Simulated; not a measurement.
Ionisation ladder of francium, from Fr to Fr5+. Each ion is in the ground configuration listed by NIST, and IE = E(next ion) - E(this ion). Method: Dirac Kohn-Sham, PBE, spin-unpolarised, spherical densities, finite nucleus; open shells are shared between the two j in proportion to 2j + 1; Fermi nuclear charge, rms radius 5.6951 fm; computed with a radial shooting solver on a logarithmic mesh with Libxc functionals.

| species | configuration | E (hartree) | IE, Delta-SCF (eV) | -e(HOMO) (eV) | HOMO | IE, NIST (eV) | kind | error (eV) |
|---|---|---|---|---|---|---|---|---|
| Fr | [Rn] 7s1 | -24318.3899 | 4.030 | 2.170 | 7s1/2 | 4.073 | exp. | -0.043 |
| Fr+ | [Rn] | -24318.2418 | 22.363 | 16.177 | 6p3/2 | 22 | semi-emp. | -0.037 |
| Fr2+ | [Hg] 6p5 | -24317.4200 | 32.098 | 25.444 | 6p3/2 | 34 | semi-emp. | -1.402 |
| Fr3+ | [Hg] 6p4 | -24316.2404 | 42.402 | 35.328 | 6p3/2 | 39 | theory | +3.302 |
| Fr4+ | [Hg] 6p3 | -24314.6822 | 53.185 | 45.725 | 6p3/2 | 50 | theory | +3.185 |
| Fr5+ | [Hg] 6p2 | -24312.7277 | 64.384 | 56.562 | 6p3/2 | 67 | theory | -2.616 |

Reference values: NIST Atomic Spectra Database (exp. = measured, semi-emp. = semi-empirical, theory = theoretical value adopted there). Errors are taken from the NIST values before rounding. The ionisation energy per charge of the ion left behind rises most, in proportion, at Fr+ ([Rn]), from 4.030 to 11.181 eV. Against the entries that are not theoretical the mean signed error is -1.8 % and the largest -4.2 %. Spin polarisation and multiplet splitting are left out, so open shells lie too high by an amount that depends on their filling. Sharing an open shell by 2j + 1 raises it above the true ground level by a part of the spin-orbit splitting, which enters the differences from NIST.

Beside tabulated values, note that spin-unpolarised runs miss the spin-polarisation part of the exchange energy of open shells.

Cost: 7 timed runs behind this took 0.22 to 5.7 s of wall time each (median 0.23 s), on one thread (processor not recorded).
